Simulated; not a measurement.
# Cost against result

Saddle point of C3H11B, singlet (C₂H₇B ([BH2][CH2][CH3]) + CH₄ → CH₅B ([BH2][CH3]) + C₂H₆ (CC); bonds formed: B1–C7, C2–H6; bonds broken: B1–C2, H6–C7), PBE0-D4/def2-TZVP structure:

| atom | x (Å) | y (Å) | z (Å) |
| --- | --- | --- | --- |
| B1 | -0.4621 | 1.0234 | -0.0978 |
| C2 | 0.4016 | 0.0032 | 1.0433 |
| C3 | -0.0119 | -1.4581 | 1.1111 |
| H4 | -1.6141 | 0.7204 | 0.0043 |
| H5 | -0.0916 | 2.1470 | 0.0762 |
| H6 | 0.3946 | 0.1753 | -0.4065 |
| C7 | 0.0197 | 0.5830 | -1.7344 |
| H8 | 0.0632 | 0.5418 | 1.9290 |
| H9 | 1.4934 | 0.1054 | 1.0409 |
| H10 | 0.3161 | -2.0195 | 0.2308 |
| H11 | 0.4149 | -1.9542 | 1.9860 |
| H12 | -1.0987 | -1.5484 | 1.1670 |
| H13 | -0.6037 | 1.3146 | -2.2454 |
| H14 | -0.2767 | -0.4093 | -2.0793 |
| H15 | 1.0555 | 0.7754 | -2.0253 |

Barriers are electronic and count from the start structure reached by relaxing down the imaginary mode.

Program: an electronic-structure code. Basis: as named in each row. Cores are frozen in the correlated methods. B3LYP uses VWN-RPA correlation. Extrapolation: Hartree–Fock as exp(−7.88 √X), correlation as X^−2.97.

Times are rough, for one single point on 4 threads of a shared host (Arm Neoverse V1).

The estimate by CCSD(T) at an estimated basis limit (MP2 extrapolated from triple and quadruple zeta, plus CCSD(T) − MP2 in triple zeta) is 139.8 kJ/mol.

```tsv
method	basis	time (s)	barrier (kJ/mol)	method less estimate
HF	STO-3G	under 1	303.5	163.6
PBE-D4	STO-3G	under 1	134.6	-5.2
SPW92	def2-SVP	under 1	49.1	-90.8
B3LYP-D4	6-31G	under 1	166.7	26.9
PBE-D4	def2-SVP	under 1	92.5	-47.3
PBE0-D4	def2-SVP	1	109.1	-30.8
SPW92	def2-TZVPP	1	56.8	-83.1
PBE-D4	def2-TZVPP	2	99.5	-40.3
BLYP-D4	def2-TZVPP	2	135.5	-4.4
BHLYP-D4	def2-TZVPP	2	166.4	26.6
B3LYP-D4	def2-TZVPP	2	144.5	4.6
CAM-B3LYP-D4	def2-TZVPP	3	145.5	5.6
PBE0-D4	def2-TZVPP	3	114.4	-25.4
wB97M-V	def2-SVP	4	128.9	-11.0
r2SCAN-D4	def2-TZVPP	4	116.7	-23.2
r2SCAN0-D4	def2-TZVPP	4	125.9	-14.0
CCSD(T)	def2-SVP	6	147.6	7.8
B2PLYP	def2-TZVPP	6	146.1	6.2
PBE-QIDH	def2-TZVPP	6	126.1	-13.8
RPA on PBE	def2-TZVPP	6	144.8	4.9
wB97X-V	def2-TZVPP	8	139.9	0.0
wB97M-V	def2-TZVPP	8	137.6	-2.3
B97M-V	def2-TZVPP	10	138.1	-1.8
MP2	def2-QZVPP	36	127.5	-12.4
CCSD(T)	def2-TZVPP	180	141.8	2.0
```

All methods are single points on the PBE0-D4 structures.

T1 diagnostic: at most 0.009.

Labels in which every atom is bracketed show which atoms are joined, not bond orders.
